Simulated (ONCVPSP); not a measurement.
## PBE ONCV dataset for mendelevium, scalar-relativistic all-electron reference.

* Element: mendelevium (Md)
* Generator: ONCVPSP 4.0.1
* Type: optimised norm-conserving Vanderbilt (ONCV)
* Functional: PBE
* Relativity: scalar-relativistic
* Frozen core: [Xe] 4f14 5d10 5f12
* Valence charge: 11
* Reference configuration: 6s2 6p6 6d1 (charge +2)
* Partial waves: 6s: rc 1.30 bohr, ncon 5, nbas 8, qcut 4.8 1/bohr, 2 projectors, debl 3.3 Ha; 6p: rc 1.50 bohr, ncon 4, nbas 8, qcut 6 1/bohr, 2 projectors, debl 3.2 Ha; 6d: rc 2.75 bohr, ncon 4, nbas 8, qcut 6 1/bohr, 2 projectors, debl 1 Ha
* Local potential: polynomial inside 1.15 bohr (lpopt 3, dvloc0 0 Ha)
* Core correction: Teter function, fcfact 5.5, rcfact 1.2

Poles of the logarithmic derivatives, all-electron (AE) and pseudo (PS). s: poles at 0.9 (AE) and 0.9 (PS) Ha. p: poles at 1.7 (AE) and 1.7 (PS) Ha. d: poles at -0.1, 3.2 (AE) and -0.1, 3.1, 5.0 (PS) Ha. Test radii: s 1.32, p 1.52, d 2.80 bohr.

- Cutoffs needed: 79 Ha and 94 Ha (the cutoffs (Ha) at which the residual kinetic energy of the hardest occupied pseudo-wave falls to 1 and 0.1 mHa per electron)
- Ghost test: no bound ghost flagged; GHOST(+) flagged for s at 15.4 eV, p at 146.0 eV
- Configuration tests: 1 of 4 tests not solved or not reliable
- rms error of d²Exc/dni dnj: 12.05 mHa without and 4.15 mHa with the model core

The ONCVPSP run behind this needed 7.1 s on one thread (processor not recorded).
